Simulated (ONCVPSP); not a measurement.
# Logarithmic derivatives: Ni (Z = 28), ONCV

ONCVPSP 4.0.1 input, shortened (lines: element, Z, core and valence counts, functional; n l f; lmax; l rc ep ncon nbas qcut; lloc lpopt rc5 dvloc0; l nproj debl; icmod fcfact rcfact), PBE, fully relativistic:

```
  Ni 28.00    3    5        4      upf
    1    0    2.00
    2    0    2.00
    2    1    6.00
    3    0    2.00
    3    1    6.00
    3    2    8.00
    4    0    1.00
    4    1    1.00
    2
    0    1.40    0.00    4    7    9.20
    1    1.05    0.00    3    7   12.40
    2    1.10    0.00    4    9   14.20
    4    5    0.75    0.00
    0    2    1.50
    1    2    3.30
    2    2    3.50
    1    0.70    0.00
```

Open shells are filled in proportion to 2j + 1.

The phase is arctan(r·R′/R) of the radial function R(r), unwrapped; energies in Ha, scanned from -6 to 5 Ha. A pole is an energy at which the radial function vanishes at the test radius. The pseudo phase is shifted by a multiple of π to meet the all-electron one at the reference energy, and phase errors are pseudo minus all-electron; the curves can meet again beyond the range given. Levels narrower than the energy grid can be missing from the lists of poles.

```csv
channel,radius (bohr),reference energy (Ha),"poles, all-electron","poles, pseudo",unbroken range about the reference energy with phases within 0.05 rad,phase error 1 Ha above the reference energy (rad)
s,1.42,-0.25,-3.86,-3.86,the whole range,-0.001
p3/2,1.06,-0.08,-0.71,-0.71,the whole range,+0.000
p1/2,1.06,-0.08,-0.86,-0.86,the whole range,+0.000
d5/2,1.12,-0.39,1.21,1.21,the whole range,+0.000
d3/2,1.12,-0.40,1.19,1.19,the whole range,+0.000
```

Phases in the s channel:

```tsv
E (Ha)	all-electron	pseudo
-5.96	1.190	1.190
-5.68	1.149	1.149
-5.40	1.086	1.086
-5.12	0.974	0.974
-4.84	0.715	0.715
-4.56	-0.118	-0.119
-4.28	-1.151	-1.151
-4.00	-1.489	-1.489
-3.72	-1.626	-1.626
-3.44	-1.704	-1.704
-3.16	-1.759	-1.759
-2.88	-1.803	-1.803
-2.60	-1.842	-1.842
-2.32	-1.881	-1.881
-2.04	-1.920	-1.920
-1.76	-1.963	-1.963
-1.48	-2.011	-2.011
-1.20	-2.068	-2.068
-0.92	-2.137	-2.137
-0.64	-2.223	-2.223
-0.36	-2.333	-2.333
-0.08	-2.478	-2.478
0.20	-2.669	-2.669
0.48	-2.913	-2.913
0.76	-3.198	-3.198
1.04	-3.485	-3.486
1.32	-3.735	-3.737
1.60	-3.932	-3.934
1.88	-4.081	-4.083
2.16	-4.194	-4.196
2.44	-4.280	-4.282
2.72	-4.348	-4.350
3.00	-4.402	-4.405
3.28	-4.447	-4.449
3.56	-4.484	-4.487
3.84	-4.515	-4.518
4.12	-4.542	-4.546
4.40	-4.566	-4.570
4.68	-4.587	-4.591
4.96	-4.606	-4.611
```

The ONCVPSP run behind this took 5.5 s on one thread (processor not recorded).
